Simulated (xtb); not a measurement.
xtb input (GFN-FF):

```bash
xtb mol.xyz --gfnff --opt tight --chrg 1 --uhf 0
```
mol.xyz:
```
5

O     -0.00000000    -0.00000000    -1.91661473
B     -0.00000000    -0.00000000    -0.70071918
B      0.00000000     0.00000000     0.93800571
O      0.00000000     0.00000000     2.12915888
H     -0.00000000    -0.00000000    -2.88678583
```

End of the output:

```
         :::::::::::::::::::::::::::::::::::::::::::::::::::::
         ::                     SUMMARY                     ::
         :::::::::::::::::::::::::::::::::::::::::::::::::::::
         :: total energy               0.822144337290 Eh    ::
         :: gradient norm              0.000234649849 Eh/a0 ::
         ::.................................................::
         :: bond energy               -0.580077210900 Eh    ::
         :: angle energy               0.007570402287 Eh    ::
         :: torsion energy             0.000000000000 Eh    ::
         :: repulsion energy           0.047324238354 Eh    ::
         :: electrostat energy         1.348828256708 Eh    ::
         :: dispersion energy         -0.001152449141 Eh    ::
         :: HB energy                  0.000000000000 Eh    ::
         :: XB energy                  0.000000000000 Eh    ::
         :: bonded atm energy         -0.000348900018 Eh    ::
         :: external energy            0.000000000000 Eh    ::
         :: add. restraining           0.000000000000 Eh    ::
         :: total charge               1.000000000000 e     ::
         :::::::::::::::::::::::::::::::::::::::::::::::::::::

           -------------------------------------------------
          |                Property Printout                |
           -------------------------------------------------

molecular dipole:
                 x           y           z       tot (Debye)
 q only:        0.000      -0.000      -2.193       5.574
           -------------------------------------------------
          |                Geometry Summary                 |
           -------------------------------------------------

      molecular mass/u    :       54.6288067
   center of mass at/Å    :       -0.0000000       0.0000000       0.0726732
  moments of inertia/u·Å² :        0.5338381E-15   0.1707157E+03   0.1707157E+03
rotational constants/cm⁻¹ :        0.3157817E+17   0.9874681E-01   0.9874681E-01

 * 3 selected distances

     #   Z          #   Z                                           value/Å
     1   8 O        2   5 B                                       1.2854762 (max)
     3   5 B        4   8 O                                       1.2063464
     1   8 O        5   1 H                                       0.9609873 (min)

 * 2 distinct bonds (by element types)

   Z      Z             #   av. dist./Å        max./Å        min./Å
   1 H    8 O           1     0.9609873     0.9609873     0.9609873
   5 B    8 O           2     1.2459113     1.2854762     1.2063464

optimized geometry written to: xtbopt.xyz

           -------------------------------------------------
          | TOTAL ENERGY                0.822144337290 Eh   |
          | GRADIENT NORM               0.000234649849 Eh/α |
           -------------------------------------------------
########################################################################
[WARNING] Runtime exception occurred
-1- gfnff_setup: Could not read topology file.
########################################################################

------------------------------------------------------------------------
Note: The following floating-point exceptions are signalling: IEEE_UNDERFLOW_FLAG IEEE_DENORMAL
normal termination of xtb
------------------------------------------------------------------------
 total:
 SCF:
 ANC optimizer:
```

The HOBBO⁺ cation starts exactly linear and symmetry keeps it so during the optimisation; this run computes no frequencies, so the structure may be a saddle point rather than a minimum. It need not be the lowest isomer of its formula.
